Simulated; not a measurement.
The numbers below are computed, except where a source is named.
Coulomb parameter of the 5d shell of the osmium ion Os2+ in the model configuration [Xe] 4f14 5d5 6s1, as a second difference U = [E(n + 1) + E(n - 1) - 2 E(n)] / (1)^2 with all orbitals relaxed. "Bare": the charge of the atom changes with n. "Screened": the 6s shell takes up the change at fixed total charge, which measures U(5d,5d) + U(6s,6s) - 2 U(5d,6s). Code: a radial shooting solver on a logarithmic mesh with Libxc functionals. Model: scalar-relativistic Kohn-Sham, PBEsol, spin-unpolarised, spherical densities, finite nucleus; Fermi nuclear charge, rms radius 5.4126 fm. Estimate both.

Answer. U(bare) = 11.761 eV, U(screened by 6s) = 1.065 eV, against the Slater integral F0(5d,5d) = 14.916 eV with frozen orbitals.

Run times: 5 timed runs behind this took 0.22 to 0.28 s of wall time each (median 0.24 s), on one thread of Intel Xeon Platinum 8259CL. The hosts were shared, so the times are rough.
